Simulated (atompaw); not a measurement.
Pseudopotential generation for copper (Cu): PAW (atompaw), PBE, scalar-relativistic.

The input file (atompaw 4.2.0.5):

```
Cu 29
GGA-PBE scalarrelativistic loggrid 1500 logderivrange -8 5 326
4 4 3 0 0 0
4 1 0
3 2 9
0 0 0
c
c
c
v
c
v
v
v
2
2.35 2.35 1.60 2.00
y
0.45
n
n
y
0.35
n
custom polynom gramschmidtortho sinc
bessel
2.35
2.35
1.20
2.35
1.55
1.55
PWSCFOUT
UPFDX 0.0125d0 UPFXMIN -7.d0 UPFZMESH 29.d0
END
```

Command:

```bash
atompaw < Cu.input > Cu.log
```

Resulting log (summary file):

```
Completed calculations for Cu (AE)

 Exchange-correlation type: GGA, Perdew-Burke-Ernzerhof

 Radial integration grid is logarithmic
 r0 =   2.8831811E-04 h =   8.3612251E-03   n =      1500 rmax =   8.0000000E+01

 Scalar relativistic calculation

 AEatom converged in  44 iterations
   nz     =  29.00
   delta  =       3.503547201673E-15

 All Electron Orbital energies:
  n  l      occupancy      energy
  1  0      2.0000000E+00 -6.5093154E+02
  2  0      2.0000000E+00 -7.8515628E+01
  3  0      2.0000000E+00 -8.8196481E+00
  4  0      2.0000000E+00 -4.2719688E-01
  2  1      6.0000000E+00 -6.7817508E+01
  3  1      6.0000000E+00 -5.6819754E+00
  4  1      0.0000000E+00 -8.6079880E-02
  3  2      9.0000000E+00 -6.9960335E-01

 Total energy
   Total                    :    -3309.55356726436412

 ---
 Completed calculations for Cu (SC)

 Exchange-correlation type: GGA, Perdew-Burke-Ernzerhof

 Radial integration grid is logarithmic
 r0 =   2.8831811E-04 h =   8.3612251E-03   n =      1500 rmax =   8.0000000E+01

 Scalar relativistic calculation

 SCatom converged in   4 iterations
   nz     =  29.00
   delta  =       2.386808696513E-15

 Valence Electron Orbital energies:
  n  l      occupancy      energy
   4  0      2.0000000E+00 -4.2719688E-01
   3  1      6.0000000E+00 -5.6819754E+00
   4  1      0.0000000E+00 -8.6079879E-02
   3  2      9.0000000E+00 -6.9960335E-01

 Total energy
   Total                    :    -3309.55356728617835
   Valence                  :     -397.71495955432215

 PAW parameters:
       lmax =            2
         rc =    2.3674956450676721
        irc =         1079
   rc_shape =    2.3674956450676721
    rc_vloc =    1.6114900204581615
    rc_core =    2.0028797864402481
   Vloc: truncated form - Vps(r)=A.sin(qr)/r for r<rc
   Projector type: polynomial pseudization + Gram-Schmidt ortho.
   Sinc^2 compensation charge shape zeroed at rc

 Number of basis functions     6
 No.   n  nodes  l      Energy         Cp coeff         Occ
  1    4    3    0   -0.4271969E+00  0.1000000E+01  0.2000000E+01
  2  999    4    0    0.4500000E+00  0.3492565E-02  0.0000000E+00
  3    3    1    1   -0.5681975E+01  0.1000000E+01  0.6000000E+01
  4    4    2    1   -0.8607988E-01  0.7547134E+00  0.0000000E+00
  5    3    0    2   -0.6996033E+00  0.1000000E+01  0.9000000E+01
  6  999    1    2    0.3500000E+00  0.3406973E-02  0.0000000E+00

 Eigenvalues of overlap operator (in the basis of projectors):
    1        5.88245427E-02
    2        2.64259293E-01
    3        9.96666884E-01
    4        1.35510441E+00
    5        2.67161438E+01
    6        8.60596196E+01

 Orbital leakage outside PAW augmentation regions
   orb  is_core?  %out_of_sphere
   1 0    T           0.00
   2 0    T           0.00
   3 0    T           0.01
   4 0    F          57.13
   2 1    T           0.00
   3 1    F           0.05
   4 1    F          85.82
   3 2    F           2.94

 Summary of PAW energies
   Total valence energy     :   -397.71496392479565
   Smooth energy            :     41.44272663302984
   One center               :   -439.15769055782550
   Smooth kinetic           :     64.64611761188831
   Vloc energy              :    -11.19152941896383
   Smooth exch-corr         :    -12.94494762278169
   One-center xc            :   -121.64149938828317
```

The run took about 7.5 s on one core of a shared server CPU.
